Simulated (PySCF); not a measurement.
Someone meant to run M06L/STO-3G run with PySCF on H3Cl3OSiTi (SMILES [SiH3][O][Ti]([Cl])([Cl])[Cl]), singlet, geometry from GFN2-xTB (such geometries of metal compounds can be far from the true shape).

PySCF was given this input:
```python
from pyscf import gto, scf, dft

mol = gto.Mole()
mol.atom = '''
    Ti   -0.190886    0.171345    0.167055
    Cl    0.102734    2.251626   -0.157005
    Cl    0.050074   -0.157095    2.253406
    Cl   -2.230463   -0.229565   -0.278133
    O     0.860455   -0.772371   -0.753031
    Si    1.874933   -1.682997   -1.640855
    H     3.062994   -1.903262   -0.803899
    H     2.171792   -0.901433   -2.849795
    H     1.152149   -2.928412   -1.935859
'''
mol.basis = 'sto-3g'
mol.charge = 0
mol.spin = 2
mol.verbose = 4
mol.build()

mf = dft.UKS(mol)
mf.xc = 'm06l'
mf.kernel()
mf.analyze()
```

The log (banner, timings and long lists left out):

```
spin_pop of  3 Cl 2pz       0.00003
spin_pop of  3 Cl 3px      -0.00256
spin_pop of  3 Cl 3py       0.19055
spin_pop of  3 Cl 3pz       0.15566
spin_pop of  4 O 1s       -0.00000
spin_pop of  4 O 2s        0.00326
spin_pop of  4 O 2px       0.00814
spin_pop of  4 O 2py       0.09761
spin_pop of  4 O 2pz       0.09094
spin_pop of  5 Si 1s       -0.00000
spin_pop of  5 Si 2s        0.00000
spin_pop of  5 Si 3s       -0.00350
spin_pop of  5 Si 2px      -0.00000
spin_pop of  5 Si 2py      -0.00000
spin_pop of  5 Si 2pz      -0.00000
spin_pop of  5 Si 3px      -0.00586
spin_pop of  5 Si 3py      -0.00428
spin_pop of  5 Si 3pz      -0.00362
spin_pop of  6 H 1s        0.00763
spin_pop of  7 H 1s        0.02139
spin_pop of  8 H 1s        0.00777
 ** Mulliken Spin Density (per atom)  **
spin density of  0 Ti =      0.90670
spin density of  1 Cl =      0.29401
spin density of  2 Cl =      0.23557
spin density of  3 Cl =      0.34424
spin density of  4 O =      0.19995
spin density of  5 Si =     -0.01727
spin density of  6 H =      0.00763
spin density of  7 H =      0.02139
spin density of  8 H =      0.00777
 ** Mulliken pop alpha/beta on meta-lowdin orthogonal AOs **
 ** Mulliken pop       alpha | beta **
In total            50.00000 | 48.00000
 ** Mulliken atomic charges   ( Nelec_alpha | Nelec_beta ) **
charge of  0Ti =      0.71035  (    11.09817     10.19147 )
charge of  1Cl =     -0.24926  (     8.77164      8.47762 )
charge of  2Cl =     -0.26772  (     8.75165      8.51607 )
charge of  3Cl =     -0.21279  (     8.77851      8.43427 )
charge of  4O =     -0.34569  (     4.27282      4.07287 )
charge of  5Si =      0.64722  (     6.66775      6.68502 )
charge of  6H =     -0.10081  (     0.55422      0.54659 )
charge of  7H =     -0.08083  (     0.55111      0.52972 )
charge of  8H =     -0.10048  (     0.55413      0.54635 )
Dipole moment(X, Y, Z, Debye):  3.22383, -2.99833, -2.58195
```

Q: Why isn't this the intended calculation, and what should change?

A: The spin was typed as 2, another state of the same parity. The run doesn't converge: `SCF not converged.`. Mend: spin=0.
```diff
 mol.charge = 0
-mol.spin = 2
+mol.spin = 0
 mol.build()
-mf = dft.UKS(mol)
+mf = dft.RKS(mol)
 mf.xc = 'm06l'
```
The mended run converges to -2568.87112 Eh.
